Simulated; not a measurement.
Results of a calculation; reference values are marked as such.
The nobelium ion No3+, 99 electrons, occupied as [Rn] 5f12 7f1 (not the ground configuration). Level of theory: scalar-relativistic Kohn-Sham, BLYP, spin-unpolarised, spherical densities, finite nucleus; Fermi nuclear charge, rms radius 5.9 fm (estimated from 0.836 A^(1/3) + 0.57 fm) (a radial shooting solver on a logarithmic mesh with Libxc functionals). Some entries of the table are withheld. Estimate them.

orbital  occ.  eigenvalue (hartree)  <r^2> (bohr^2)
1s          2             -5512.218       0.0001927
2s          2             -1075.333        0.002838
2p          6                   (1)        0.002706
3s          2             -281.2884         0.01824
3p          6             -221.9080         0.02051
3d         10             -178.4077         0.01727
4s          2             -76.89862         0.08242
4p          6             -57.58961         0.09940
4d         10             -41.01235          0.1073
4f         14             -24.46491          0.1005
5s          2             -19.04933             (2)
5p          6                   (3)          0.4316
5d         10              -7.06079          0.5765
6s          2              -3.88931           1.549
6p          6                   (4)           2.410
5f         12              -1.81178           1.136
7f          1              -0.29386           63.31

Answer. 
(1) 2p eigenvalue (hartree): -856.4414
(2) 5s <r^2> (bohr^2): 0.3322
(3) 5p eigenvalue (hartree): -12.80669
(4) 6p eigenvalue (hartree): -2.38866

Timing: the calculation behind this needed 0.19 s (wall time) on one thread (processor not recorded).
